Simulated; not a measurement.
`CN[SiH](O)Br` → `NC[SiH](O)Br`  (isomerisation)

Program: an electronic-structure code. Geometries: PBE0-D4/def2-TZVP. ΔE: electronic, gas phase. CBS: MP2 limit from def2 TZ/QZ plus the TZ coupled-cluster correction, frozen cores. DFT in def2-TZVPP. B3LYP here is the variant with VWN-RPA as its local correlation; programs differ in this. For Br outer-core shells are correlated without core-valence functions, which leaves a few kJ/mol of doubt a bond. Scalar relativity is left out up to krypton. One conformer a species, not always the lowest.

| level | ΔE (kJ/mol) | difference from CCSD(T)/CBS |
| --- | --- | --- |
| B3LYP-D4 | 71.6 | -1.3 |
| ωB97M-V | 70.4 | -2.5 |
| PBE0 | 66.4 | -6.5 |
| B3LYP | 71.8 | -1.1 |
| SCS-MP2/def2-TZVPP | 76.2 | 3.3 |
| CCSD/def2-TZVPP | 74.2 | 1.3 |
| HF/def2-QZVPP | 84.3 | 11.4 |
| MP2/def2-QZVPP | 75.7 | 2.8 |
| SCS-MP2/def2-QZVPP | 76.8 | 3.9 |
| CCSD/CBS(def2) | 74.5 | 1.6 |
| CCSD(T)/CBS | 72.9 | 0 |

Largest T1 diagnostic among the species: 0.009.

From PBE to PBE0 (25 % exact exchange), in def2-TZVPP and without D4, ΔE moves by +4.7 kJ/mol. In def2-TZVPP, CCSD(T) changes the Hartree–Fock value by −10.4 kJ/mol (the triples alone add −1.6 kJ/mol) and MP2 changes it by −7.9 kJ/mol.

CCSD(T)/CBS has its own doubt, a few kJ/mol and more with outer-core shells, so smaller differences from it don't rank the levels.

Wall-clock times of runs on species here (11 atoms): CCSD(T)/def2-TZVPP single point (2 runs), 3.6 s each on one NVIDIA H100 GPU, with 2 threads; wB97M-V/def2-TZVPP single point (2 runs), 20 to 21 s each on 2 threads. The processor was AMD EPYC 7R13. The hosts and some GPUs were shared with other jobs. The program was a development build.
